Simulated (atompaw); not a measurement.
**Building the PAW (atompaw) potential for P (PBE, scalar-relativistic).**

atompaw 4.2.0.5 was run on this input:

```
P 15
GGA-PBE scalarrelativistic loggrid 1500 logderivrange -3 5 201
3 3 0 0 0 0
3 1 3
0 0 0
c
c
v
c
v
2
1.85 1.60 1.55 1.60
y
-0.15
n
y
-0.05
n
y
-0.2
n
custom rrkj gramschmidtortho sinc
3 0 troulliermartins
1.85
1.85
1.85
1.85
1.85
PWSCFOUT
UPFDX 0.0125d0 UPFXMIN -7.d0 UPFZMESH 15.d0
END
```

Command:

```bash
atompaw < P.input > P.log
```

The program printed (summary file):

```
Completed calculations for P (AE)

 Exchange-correlation type: GGA, Perdew-Burke-Ernzerhof

 Radial integration grid is logarithmic
 r0 =   5.3031253E-04 h =   7.9546880E-03   n =      1500 rmax =   8.0000000E+01

 Scalar relativistic calculation

 AEatom converged in  32 iterations
   nz     =  15.00
   delta  =       8.970784475227E-17

 All Electron Orbital energies:
  n  l      occupancy      energy
  1  0      2.0000000E+00 -1.5318380E+02
  2  0      2.0000000E+00 -1.2788127E+01
  3  0      2.0000000E+00 -1.0267284E+00
  2  1      6.0000000E+00 -9.1500967E+00
  3  1      3.0000000E+00 -4.0474358E-01

 Total energy
   Total                    :     -683.80432759913197

 ---
 Completed calculations for P (SC)

 Exchange-correlation type: GGA, Perdew-Burke-Ernzerhof

 Radial integration grid is logarithmic
 r0 =   5.3031253E-04 h =   7.9546880E-03   n =      1500 rmax =   8.0000000E+01

 Scalar relativistic calculation

 SCatom converged in   1 iterations
   nz     =  15.00
   delta  =       4.189195398867E-17

 Valence Electron Orbital energies:
  n  l      occupancy      energy
   3  0      2.0000000E+00 -1.0267284E+00
   3  1      3.0000000E+00 -4.0474358E-01

 Total energy
   Total                    :     -683.80432760088001
   Valence                  :      -55.14064072563052

 PAW parameters:
       lmax =            2
         rc =    1.8574050333834640
        irc =         1027
   rc_shape =    1.6095458087946815
    rc_vloc =    1.5591216668406103
    rc_core =    1.6095458087946815
   Vloc: Norm-conserving Troullier-Martins with l= 3;e=   0.0000E+00
   Projector type: RRKJ pseudization + Gram-Schmidt ortho.
   Sinc^2 compensation charge shape zeroed at   1.6095E+00

 Number of basis functions     5
 No.   n  nodes  l      Energy         Cp coeff         Occ
  1    3    2    0   -0.1026728E+01  0.1000000E+01  0.2000000E+01
  2  999    3    0   -0.1500000E+00  0.2944441E-02  0.0000000E+00
  3    3    1    1   -0.4047436E+00  0.1000000E+01  0.3000000E+01
  4  999    2    1   -0.5000000E-01  0.9532951E-03  0.0000000E+00
  5  999    0    2   -0.2000000E+00  0.1000000E+01  0.0000000E+00

 Eigenvalues of overlap operator (in the basis of projectors):
    1        9.92158676E-02
    2        4.32024293E-01
    3        1.08924759E+00
    4        5.56363851E+00
    5        9.76257545E+01

 Orbital leakage outside PAW augmentation regions
   orb  is_core?  %out_of_sphere
   1 0    T           0.00
   2 0    T           0.01
   3 0    F          46.39
   2 1    T           0.03
   3 1    F          64.98

 Summary of PAW energies
   Total valence energy     :    -55.14065797058173
   Smooth energy            :     11.92703416494982
   One center               :    -67.06769213553154
   Smooth kinetic           :      5.03229942474599
   Vloc energy              :     -1.08664098354947
   Smooth exch-corr         :     -3.74475680532774
   One-center xc            :    -42.23991006778463

  Detected negative values for pseudo core + nhat
    which may cause trouble
  Please try reducing rc_core and or adjusting compensation charge shape
```

The run took about 1.5 s on one core of a shared server CPU.
